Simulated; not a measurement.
Results of a calculation; reference values are marked as such.
The calcium ion Ca4+, 16 electrons, occupied as [Ne] 3s1 3p4 3d1 (not the ground configuration). Code: a radial shooting solver on a logarithmic mesh with Libxc functionals. Model: scalar-relativistic Kohn-Sham, exchange-only PBE, spin-polarised, spherical densities, finite nucleus; open shells are filled with parallel spins first; Fermi nuclear charge, rms radius 3.4776 fm.

Local quantities along the radius. ELF = 1/(1 + alpha^2) is the electron localisation function; alpha = (tau - tau_W)/tau_unif compares the Pauli kinetic energy density with that of the uniform gas (summed over spins); 4 pi r^2 rho is in e/bohr. tau is taken from the large components.

r (bohr)	ELF	alpha	4 pi r^2 rho
0.002501	1.000	0.01304	0.4044
0.00282	1.000	0.01313	0.5062
0.003179	1.000	0.01327	0.6327
0.003585	1.000	0.01345	0.7893
0.004042	1.000	0.01369	0.9827
0.004557	1.000	0.01399	1.221
0.005138	1.000	0.01436	1.512
0.005793	1.000	0.01482	1.868
0.006531	1.000	0.01536	2.299
0.007364	1.000	0.01602	2.820
0.008303	1.000	0.01682	3.444
0.009362	1.000	0.01778	4.186
0.01056	1.000	0.01895	5.060
0.0119	1.000	0.02037	6.080
0.01342	1.000	0.02211	7.257
0.01513	0.999	0.02427	8.594
0.01706	0.999	0.02697	10.09
0.01923	0.999	0.03040	11.74
0.02169	0.999	0.03480	13.50
0.02445	0.998	0.04053	15.34
0.02757	0.998	0.04814	17.20
0.03108	0.997	0.05843	18.99
0.03505	0.995	0.07265	20.62
0.03951	0.991	0.09274	21.97
0.04455	0.985	0.1218	22.94
0.05023	0.974	0.1648	23.43
0.05664	0.950	0.2297	23.38
0.06386	0.902	0.3289	22.80
0.072	0.813	0.4803	21.75
0.08118	0.668	0.7045	20.39
0.09153	0.495	1.010	18.97
0.1032	0.351	1.359	17.76
0.1173	0.269	1.647	17.03
0.1322	0.260	1.685	17.10
0.1491	0.314	1.477	17.95
0.1681	0.428	1.156	19.47
0.1895	0.573	0.8630	21.33
0.2137	0.701	0.6530	23.06
0.241	0.786	0.5213	24.12
0.2717	0.833	0.4484	24.08
0.3063	0.849	0.4215	22.71
0.3454	0.837	0.4415	20.09
0.3894	0.779	0.5327	16.62
0.4391	0.631	0.7645	12.91
0.495	0.385	1.263	9.611
0.5582	0.197	2.021	7.221
0.6293	0.148	2.402	5.939
0.7096	0.217	1.897	5.627
0.8	0.417	1.182	5.877
0.902	0.641	0.7490	6.193
1.017	0.760	0.5626	6.171
1.147	0.794	0.5101	5.633
1.293	0.776	0.5369	4.648
1.458	0.712	0.6353	3.444
1.644	0.591	0.8324	2.283
1.853	0.410	1.200	1.350
2.089	0.217	1.900	0.7093
2.356	0.085	3.285	0.3299
2.656	0.026	6.181	0.1347
2.995	0.006	12.58	0.04787
3.377	0.001	27.55	0.01465
3.807	0.000	65.01	0.003814
4.293	0.000	167.4	0.0008312
4.84	0.000	482.9	0.0001479

On this mesh the ELF has minima near r = 0.13, 0.63 bohr, which separate the shells, and maxima near 0.31 (0.85), 1.1 (0.79).

The calculation behind this needed 0.14 s of wall time on one thread (processor not recorded).
